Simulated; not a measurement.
Reaction (ligand exchange at the Si–C bond): `BC[SiH2]CF` + HBr → `FC[SiH2]Br` + `BC`

Program: an electronic-structure code. Geometries: PBE0-D4/def2-TZVP. ΔE: electronic, gas phase. CCSD(T)/CBS adds triple-zeta CCSD(T) − MP2 to the extrapolated MP2 energy (def2 sets, frozen cores). This one scheme is used for every species. DFT in def2-TZVPP. B3LYP here is the variant with VWN-RPA as its local correlation; programs differ in this. HSE06 is defined as in plane-wave codes. For Br outer-core shells are correlated without core-valence functions, which leaves a few kJ/mol of doubt a bond. Scalar relativity is left out up to krypton. Each species was taken in one conformer, which may not be the lowest.

```tsv
level	ΔE (kcal/mol)	difference from CCSD(T)/CBS
LDA (SPW92)	-15.9	3.2
BLYP-D4	-18.0	1.1
r2SCAN-D4	-18.8	0.3
B97M-V	-18.6	0.5
PBE0-D4	-18.6	0.5
B3LYP-D4	-18.9	0.2
r2SCANh-D4	-19.0	0.1
r2SCAN0-D4	-19.3	-0.2
HSE06-D4	-18.6	0.5
CAM-B3LYP-D4	-18.8	0.3
ωB97X-V	-19.1	0.0
ωB97M-V	-18.8	0.3
B2PLYP	-19.6	-0.5
PBE-QIDH	-19.4	-0.3
PBE	-18.3	0.8
revPBE	-19.0	0.1
BLYP	-19.3	-0.2
r2SCAN	-19.0	0.1
PBE0	-19.2	-0.1
B3LYP	-19.9	-0.8
r2SCANh	-19.3	-0.2
r2SCAN0	-19.6	-0.5
HSE06	-19.2	-0.1
BHLYP	-20.8	-1.7
CAM-B3LYP	-19.3	-0.2
LC-ωPBE	-18.8	0.3
RPA@PBE/def2-TZVPP	-17.1	2.0
HF/def2-SVP	-21.8	-2.7
MP2/def2-SVP	-17.8	1.3
CCSD/def2-SVP	-17.4	1.7
CCSD(T)/def2-SVP	-16.8	2.3
MP2/def2-TZVPP	-18.8	0.3
SCS-MP2/def2-TZVPP	-19.2	-0.1
CCSD/def2-TZVPP	-18.4	0.7
CCSD(T)/def2-TZVPP	-17.8	1.3
MP2/def2-QZVPP	-19.6	-0.5
SCS-MP2/def2-QZVPP	-19.9	-0.8
HF/CBS(def2)	-23.1	-4.0
MP2/CBS(def2)	-20.2	-1.1
CCSD/CBS(def2)	-19.8	-0.7
CCSD(T)/CBS	-19.1	0
```

Largest T1 diagnostic among the species: 0.011.

Leaving LDA and LC-ωPBE aside and taking each functional with its dispersion term where it has one, the values, not all of them listed here, spread over 3.1 kcal/mol, from BHLYP-D4 to revPBE-D4. LDA lies +2.3 kcal/mol from PBE without D4. At CCSD(T), def2-SVP lies +2.3 kcal/mol from the extrapolated value and def2-TZVPP +1.3 kcal/mol.

CCSD(T)/CBS has its own doubt, a few kJ/mol and more with outer-core shells, so smaller differences from it don't rank the levels.

Wall times of runs on species here (2 to 13 atoms): revPBE-D4/def2-TZVPP single point (4 runs), 0.59 to 2.3 s each; CAM-B3LYP-D4/def2-TZVPP single point (4 runs), 0.53 to 3.5 s each; B97M-V/def2-TZVPP single point (4 runs), 1.4 to 10 s each; PBE0-D4/def2-TZVP vibrational analysis (4 runs), 3.5 s to 2.5 min each. They ran on 2 to 4 threads of various AMD EPYC and Arm Neoverse processors (where recorded). Some hosts were shared with other jobs. The program was a development build.
